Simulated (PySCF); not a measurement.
Isomers of C4H13NOSi. Method: TDDFT CAM-B3LYP/def2-SVPD, vertical, gas phase, core orbitals frozen in the response (PySCF 2.14.0, density-fitted response routines). Geometries: PBE0-D3(BJ)/def2-SVP; one conformer of each isolated species. Triplets are in the Tamm–Dancoff approximation.

Problem. Rank by computed HOMO–LUMO gap, lowest first.
A. `CO[Si@@H](C)N(C)C`
B. `CCO[Si@H](N)CC`
C. `CC(C)([Si@@H](N)O)C`
D. `CN[SiH2]OC(C)C`

Solution. A (9.01 eV), D (9.54 eV), C (9.75 eV), B (9.97 eV).

| SMILES | gap (eV) | HOMO (eV) | S1 (eV) | α (au) | LUMO (eV) | S1 mainly |
| --- | --- | --- | --- | --- | --- | --- |
| CO[Si@@H](C)N(C)C | 9.01 | -7.77 | 6.18 | 88.0 | 1.24 | H→L (64%) |
| CN[SiH2]OC(C)C | 9.54 | -8.32 | 6.27 | 87.9 | 1.22 | H→L (75%) |
| CC(C)(C)[Si@@H](N)O | 9.75 | -8.79 | 6.68 | 86.6 | 0.96 | H→L (48%) |
| CCO[Si@H](N)CC | 9.97 | -8.82 | 6.63 | 86.6 | 1.14 | H→L (55%) |

H and L stand for HOMO and LUMO.

- `CO[Si@@H](C)N(C)C`: Löwdin shares by element: HOMO nitrogen 56%, carbon 19% or more, silicon 6% (atoms not listed hold the other 20%); LUMO carbon 31% or more, silicon 16% (atoms not listed hold the other 53%).
- `CN[SiH2]OC(C)C`: Löwdin shares by element: HOMO nitrogen 56%, carbon 12% or more, oxygen 8%, silicon 6% (atoms not listed hold the other 17%); LUMO carbon 28% or more, silicon 14%, hydrogen 9% or more (atoms not listed hold the other 50%).
- `CC(C)(C)[Si@@H](N)O`: Löwdin shares by element: HOMO nitrogen 21%, carbon 20% or more, silicon 17%, hydrogen 10% or more (atoms not listed hold the other 32%); LUMO silicon 22%, hydrogen 16% or more, oxygen 14% (atoms not listed hold the other 48%).
- `CCO[Si@H](N)CC`: Löwdin shares by element: HOMO nitrogen 34%, oxygen 22%, silicon 10%, carbon 9% or more (atoms not listed hold the other 25%); LUMO hydrogen 26% or more, silicon 21%, nitrogen 10% (atoms not listed hold the other 44%).

Without π bonds the low states are Rydberg-like; a valence basis with one diffuse set may place them up to an eV too high.

Run times: 4 timed runs behind this (TDDFT CAM-B3LYP/def2-SVPD; inputs of 20 atoms) took 1.7 to 7.7 min of wall time each, on one thread of Arm Neoverse N1 or Arm Neoverse V2. The hosts were shared with other jobs.
